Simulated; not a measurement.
Values are calculated unless marked as measured or tabulated.
Hs4+, configuration [Rn] 5f14 6d4 (the NIST ground configuration). Level of theory: Dirac Kohn-Sham, LDA (Slater exchange, Perdew-Wang correlation), spin-unpolarised, spherical densities, point nucleus; open shells are shared between the two j in proportion to 2j + 1 (a radial shooting solver on a logarithmic mesh with Libxc functionals).

Unscreened Slater integrals over Kohn-Sham orbitals (hartree). Large and small components are both included.

integral,value
"F0(6d5/2,6d5/2)",0.50101
"F2(6d5/2,6d5/2)",0.27196
"F4(6d5/2,6d5/2)",0.18381
"F0(6d5/2,6d3/2)",0.51306
"F2(6d5/2,6d3/2)",0.27752
"G2(6d5/2,6d3/2)",0.27635
"G4(6d5/2,6d3/2)",0.18683
"F0(6d5/2,6p3/2)",0.56411
"F2(6d5/2,6p3/2)",0.28529
"G1(6d5/2,6p3/2)",0.32915
"G3(6d5/2,6p3/2)",0.20784
"F0(6d5/2,5f7/2)",0.61883
"F2(6d5/2,5f7/2)",0.18939
"F4(6d5/2,5f7/2)",0.095552
"G1(6d5/2,5f7/2)",0.070725
"G3(6d5/2,5f7/2)",0.061962
"G5(6d5/2,5f7/2)",0.049468
"F0(6d3/2,6d3/2)",0.52637
"F2(6d3/2,6d3/2)",0.28515
"F0(6d3/2,6p3/2)",0.58352
"F2(6d3/2,6p3/2)",0.30254
"G1(6d3/2,6p3/2)",0.36408
"G3(6d3/2,6p3/2)",0.22928
"F0(6d3/2,5f7/2)",0.64651
"F2(6d3/2,5f7/2)",0.20876
"G3(6d3/2,5f7/2)",0.073442
"G5(6d3/2,5f7/2)",0.058035
"F0(6p3/2,6p3/2)",0.67223
"F2(6p3/2,6p3/2)",0.36956
"F0(6p3/2,5f7/2)",0.78895
"F2(6p3/2,5f7/2)",0.31561
"G2(6p3/2,5f7/2)",0.15561
"G4(6p3/2,5f7/2)",0.12300
"F0(5f7/2,5f7/2)",1.1142
"F2(5f7/2,5f7/2)",0.56405
"F4(5f7/2,5f7/2)",0.37402
"F6(5f7/2,5f7/2)",0.27707

Cost: the calculation behind this needed 0.17 s of wall time on one thread (processor not recorded).
